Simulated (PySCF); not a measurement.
**PdCp(SMe)(PH3): computed shieldings and shifts**

PdCp(SMe)(PH3), C6H11PPdS, point group C1.

Geometry:
```
atom   x (Å)   y (Å)   z (Å)
 Pd1  -0.193  -0.406  -0.059
  C2   1.179  -0.343   1.743
  C3   0.404  -1.535   1.929
  C4  -0.938  -1.137   2.031
  C5  -0.986   0.313   2.016
  C6   0.327   0.798   1.905
  H7   2.260  -0.312   1.606
  H8   0.783  -2.555   1.917
  H9  -1.798  -1.794   2.156
 H10  -1.889   0.912   2.129
 H11   0.637   1.841   1.880
 S12   1.308  -0.418  -1.831
 C13   1.578   1.354  -2.115
 H14   0.648   1.877  -2.386
 H15   2.283   1.449  -2.956
 H16   2.016   1.846  -1.234
 P17  -1.615  -0.460  -1.759
 H18  -3.024  -0.428  -1.530
 H19  -1.573  -1.574  -2.631
 H20  -1.544   0.587  -2.711
```

GIAO calculations in PySCF 2.14.0 with density-fitted response routines on the PBE0-D3(BJ)/def2-SVP structure: isolated species, scalar relativity only through the core potential, equivalent atoms averaged; basis pcSseg-1 (def2-TZVP on Pd).

**Question.** Give the isotropic shieldings (ppm) with KT2, PBE0.

**Answer.** 
```csv
atoms,environment,KT2,PBE0
S12,"sulfur bonded to C, Pd",714,798
P17,"phosphorus bonded to Pd, 3 H",475.8,455.9
C2/C3/C4/C5/C6,"carbon bonded to 2 C, Pd, H",90.1,83.9
C13,"carbon bonded to S, 3 H",159.9,163.2
H7/H8/H9/H10/H11,"hydrogen on a carbon bonded to 2 C, Pd",25.57,25.60
H18/H19/H20,hydrogen on a phosphorus bonded to Pd,26.75,27.04
H14/H15/H16,hydrogen on a carbon bonded to S,29.37,29.66
HOMO–LUMO gap (eV),–,1.89,3.78
```

**Question.** And the chemical shifts, against references computed in the same way?

**Answer.** 
| atoms | nucleus, reference | KT2 | PBE0 |
| --- | --- | --- | --- |
| S12 | 33S, CS2 | -196 | -302 |
| P17 | 31P, H3PO4 | -150.4 | -145.8 |
| C2/C3/C4/C5/C6 | 13C, TMS | 93.1 | 100.5 |
| C13 | 13C, TMS | 23.4 | 21.2 |
| H7/H8/H9/H10/H11 | 1H, TMS | 5.61 | 5.67 |
| H18/H19/H20 | 1H, TMS | 4.43 | 4.23 |
| H14/H15/H16 | 1H, TMS | 1.81 | 1.61 |

**Question.** Which part of the shielding of S12 depends on the functional?

**Answer.** Diamagnetic: KT2 1060, PBE0 1058 ppm; paramagnetic: KT2 -346, PBE0 -259 ppm. The diamagnetic part, set mainly by inner electrons, hardly moves; the paramagnetic part goes with low-lying magnetically allowed excitations and carries the spread.

Pd is described by an effective core potential, so it has no shielding of its own here; spin–orbit effects on the atoms bonded to it, which can be large, are absent, and the values of these neighbours are rough. Experimental scales use liquid or dissolved standards, which lie at an offset from isolated H3PO4.

Wall times with 20 atoms in the input: PBE0/pcSseg-1 Pd:def2-TZVP NMR shielding, 3.4 min; KT2/pcSseg-1 Pd:def2-TZVP NMR shielding, 3.8 min. They ran on one thread of Intel Xeon at 2.5 GHz. The times give a sense of scale, and aren't a controlled comparison. The hosts were shared, so the times are rough.
